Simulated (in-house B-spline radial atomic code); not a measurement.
# Solving the quasi-particle equation for 5d of the radon ion Rn⁸⁺

Configuration [Xe] 4f14 5d10, start r2SCAN; correlation leaves out the 11 deepest shells, empty levels kept to 16200 hartree. Computed with an all-electron radial atomic-structure program (B-spline basis): all electrons, scalar-relativistic (spin-free one-electron X2C), finite nucleus, each spin shell either full or empty, empty states to l = 9 with an (l + 1/2)⁻⁴ tail; G0W0 by contour deformation at full frequency.

At the mean-field level ε = -147.231 eV the matrix elements are Σx = -51.857 eV, v_xc = -42.058 eV and Σc(ε) = -0.586 eV, and the slope of the correlation self-energy is dΣc/dω = -0.0269. The quasi-particle energy solves E = ε + Σx − v_xc + Σc(E).

What does the linearised equation give?

Z = 1/(1 − dΣc/dω) = 1/1.0269 = 0.9738. The first-order shift is Σx − v_xc + Σc(ε) = -51.857 − (-42.058) + (-0.586) = -10.385 eV, so E ≈ ε + Z × shift = -147.231 + 0.9738 × (-10.385) = -157.344 eV.

How does that compare with the full solution and with static screening?

Solving the equation at full frequency dependence gives E = -157.332 eV, where Σc = -0.302 eV and the weight is 0.971; the linearised value is off by 12 meV. Leaving Z out would give -157.616 eV. Static COHSEX puts -3.414 eV in place of Σc and gives -160.444 eV, 3.11 eV deeper.

Timing: the run behind this took 0.9 s of wall time on one thread of Intel Xeon Platinum 8488C (Sapphire Rapids). The host was shared, so the time is rough.
